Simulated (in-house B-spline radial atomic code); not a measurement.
## BSE on G0W0@HF excitations of Ac+

Method: BSE on G0W0@HF. Computed with a B-spline radial code for spherical atoms: linear response of the closed shell [Rn] 7s2 with a statically screened interaction on G0W0 levels; scalar-relativistic (spin-free one-electron X2C), finite nucleus, no spin-orbit coupling, no double excitations, S, P, D and F terms only; shells from n = 5 respond.

Spin-orbit coupling is strong here, so these LS terms don't match observed levels.

Only levels near the gap carry their own quasi-particle shift, so the BSE energies are approximate.

Command:
```bash
python run_td.py task.json out
```
Settings (radii: box in bohr, nucleus in fm):
```
Z                        89
electrons                88
configuration            [Rn] 7s2
hamiltonian              x2c
method                   bse
box_radius               41.61
rms_radius               5.66974
intervals                73
```

Time taken, with all properties: 7.4 s on 1 thread of Arm Neoverse N1, on a shared host.

The lowest states, in the order of their Tamm-Dancoff energies; the method's threshold (minus the highest G0W0 level) is 11.829 eV. Labels give the largest channel, * marks a mixed state, and oscillator strengths are full-response dipole values. Measured ¹D terms are left out, since they can mix with doubly excited terms. Energies in eV:

```
     state  full response  Tamm-Dancoff  oscillator strength  measured (J-weighted term)
7s → 6d 3D          0.314         0.517                    -                       0.765
7s → 6d 1D          1.377         1.538                    -                           -
7s → 7p 3P              ?             ?                    -                           ?
7s → 7p 1P          4.492         4.696                  2.5                           -
7s → 8s 3S              ?             ?                    -                           -
7s → 5f 3F          6.741         6.750                    -                           -
7s → 8s 1S          6.985         6.997                    -                           -
7s → 5f 1F          7.138         7.145                    -                       3.705
7s → 7d 3D          7.460         7.462                    -                           -
7s → 7d 1D          7.563         7.565                    -                           -
7s → 8p 3P          7.806         7.810                    -                           -
7s → 8p 1P          8.031         8.067               0.0801                           -
7s → 6f 3F          8.651         8.652                    -                           -
7s → 6f 1F          8.694         8.694                    -                           -
7s → 9s 3S          8.823         8.825                    -                           -
7s → 9s 1S          8.963         8.969                    -                           -
7s → 8d 3D          9.194         9.195                    -                           -
```

(1) Where does 7s → 7p 3P lie?

(2) Where does 7s → 8s 3S lie?

(3) How large is the singlet-triplet splitting of 7s → 6d (D terms) in Tamm-Dancoff?

(4) What polarisabilities and dispersion coefficient does the method give?

## Answers

(1) At 2.963 eV in full response, 3.028 eV in Tamm-Dancoff; measured 3.027 eV.

(2) At 6.588 eV in full response, 6.596 eV in Tamm-Dancoff.

(3) 1.02 eV, from the unrounded values.

(4) Dipole 101.9 bohr³, quadrupole 2928 bohr⁵, C6 1509 hartree·bohr⁶ for two such species.
